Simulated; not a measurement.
Program: an electronic-structure code.

Input:

```yaml
crystal:
  periodic: [false, false, false]
  atoms:
    - { symbol: C, position_ang: [-1.783387, 0.532217, 0.764382] }
    - { symbol: Ge, position_ang: [0.079899, 0.796876, 0.19109] }
    - { symbol: C, position_ang: [1.417665, -0.603544, 0.364513] }
    - { symbol: C, position_ang: [0.999499, -0.492029, -0.902942] }
    - { symbol: O, position_ang: [1.222407, -1.056485, -2.113234] }
    - { symbol: H, position_ang: [-2.017506, -0.540024, 0.753058] }
    - { symbol: H, position_ang: [-2.474496, 1.056546, 0.089895] }
    - { symbol: H, position_ang: [-1.931111, 0.919193, 1.782452] }
    - { symbol: H, position_ang: [0.525962, 2.284118, 0.148737] }
    - { symbol: H, position_ang: [2.123233, -1.195928, 0.951347] }
    - { symbol: H, position_ang: [1.903235, -1.758042, -2.008697] }
basis:
  gaussian: { orbitals: def2-mTZVP }
hamiltonian:
  xc: pbe
  dispersion: d4
neb:
  order_check: false
  images: 5
  f_tol: 0.05
  max_iterations: 8
  final_atoms:
    - { symbol: C, position_ang: [-1.74245058, 0.49253719, 0.69322678] }
    - { symbol: Ge, position_ang: [0.14676996, 0.73681644, 0.19329704] }
    - { symbol: C, position_ang: [1.49249124, -0.60773807, 0.56790104] }
    - { symbol: C, position_ang: [1.15458744, -0.63905009, -0.72449028] }
    - { symbol: O, position_ang: [1.54141474, -1.39155573, -1.78845439] }
    - { symbol: H, position_ang: [-1.96741139, -0.57985254, 0.75285255] }
    - { symbol: H, position_ang: [-2.40679443, 0.95814159, -0.04749977] }
    - { symbol: H, position_ang: [-1.94037604, 0.95137144, 1.67188813] }
    - { symbol: H, position_ang: [0.5648975, 2.2242668, 0.02426475] }
    - { symbol: H, position_ang: [2.16888571, -1.12261107, 1.25124308] }
    - { symbol: H, position_ang: [1.05338585, -1.07942797, -2.57362795] }
  initial_path: idpp
  relax_end_points: true
```

Command:

```bash
$ dft run input.yaml --threads 2 --pin off --max-ram 3072MiB --backend cpu --events-out ev --progress --plain --runs-dir out
```

What does the program answer?

The input was rejected before any iteration.

```
Error: invalid value for `basis.gaussian`: such a run doesn't read neb.relax_end_points; remove what it names
```

Time and hardware: the PBE-D4/def2-mTZVP path search behind this (11 atoms in its input) lasted 0.04 s of wall time on 2 threads of Intel Xeon Platinum 8259CL (Skylake/Cascade Lake). The host was shared, and the program was a development build.
